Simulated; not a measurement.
Input (RI-MP2/def2-TZVPPD): A basis named .json is the Basis Set Exchange file of that set.

Input:
```yaml
crystal:
  periodic: [false, false, false]
  atoms:
    - {symbol: Ga, position_ang: [-0.00000000, -0.00000000, -0.79294171]}
    - {symbol: Cl, position_ang: [0.00000000, 0.00000000, 1.44595253]}
basis:
  gaussian:
    orbitals: def2-TZVPPD.json
    fitting: {mean_field: def2-universal-jkfit, correlation: def2-TZVPPD-RIFIT.json}
total_charge: -1
magnetization: {spin_polarized: true, initial_magnetization: 1}
correlation: {method: mp2, electrons: outside_noble_gas}
```

End of the output:

```
integrals: 0.04 GiB planned
394 factors; integrals over basis functions are off by at most 1.4e0 eV
314 factors; integrals over basis functions are off by at most 1.3e2 eV
mean field: 0.25 GiB planned
mean field evaluation 1: about -64838.5970 eV, gradient 1.2e1 eV
mean field evaluation 2: about -64839.5547 eV, gradient 7.0e0 eV
mean field evaluation 4: about -64839.8290 eV, gradient 1.0e0 eV
mean field evaluation 8: about -64839.8717 eV, gradient 8.4e-7 eV
mean field evaluation 16: about -64839.5717 eV, gradient 3.9e0 eV
mean field evaluation 32: about -64838.9254 eV, gradient 4.5e0 eV
mean field -64839.87168702 eV, -2382.8213344545 hartree, gradient 8.4e-7 eV, S^2 0.770855; 7 other end points of the search recorded, 0 dependent functions left out
19 core orbitals not correlated
reference -64839.87168702 eV, -2382.8213344545 hartree; 6, 5 occupied and 80, 81 virtual orbitals, 314 factors
second order -6.79098832 eV of doubles, -0.00000000 eV of singles
Total energy: -64846.66267534 eV, -2383.0708986720 hartree
```
